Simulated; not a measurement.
Exchange energies: the exact (Fock) value of the Kohn-Sham orbitals and density-functional approximations, as 100 (|E| - |E exact|)/|E exact|, negative where the magnitude is too small. Species: K+ [Ar]; K4+ [Ne] 3s2 3p3; Tc [Kr] 4d5 5s2; Ag37+ [Ne]; At2+ [Hg] 6p3. Method: non-relativistic Kohn-Sham, LDA (Slater exchange, Perdew-Wang correlation), spin-polarised, spherical densities, point nucleus; computed with a radial shooting solver on a logarithmic mesh with Libxc functionals. Every spin shell is full or empty, so the densities are truly spherical. Functionals are evaluated on that one density, not self-consistently.

functional,K+,K4+,Tc,Ag37+,At2+
exact (hartree),-32.4977,-31.0894,-124.211,-76.9056,-379.676
LDA,-7.49,-7.70,-5.13,-8.14,-3.73
B88,-0.02,0.00,+0.07,-0.37,+0.04
PBE,-0.55,-0.55,-0.39,-1.03,-0.37
RPBE,-0.06,-0.02,-0.17,-0.44,-0.25
PW86,+0.40,+0.43,-0.06,-0.18,-0.44
OPTX,+0.12,+0.13,+1.09,0.00,+1.94
WC,-1.48,-1.53,-0.88,-1.96,-0.63
G96,+0.11,+0.12,+0.37,-0.10,+0.44
TPSS,+0.16,+0.18,-0.19,-0.18,-0.47
SCAN,+0.30,+0.27,+0.23,+0.25,+0.03
r2SCAN,+0.02,-0.01,-0.05,-0.05,-0.21
MS2,+0.01,+0.04,-0.50,-0.33,-0.69

Run times: 5 timed runs behind this took 0.13 to 0.46 s of wall time each (median 0.19 s), on one thread (processor not recorded).
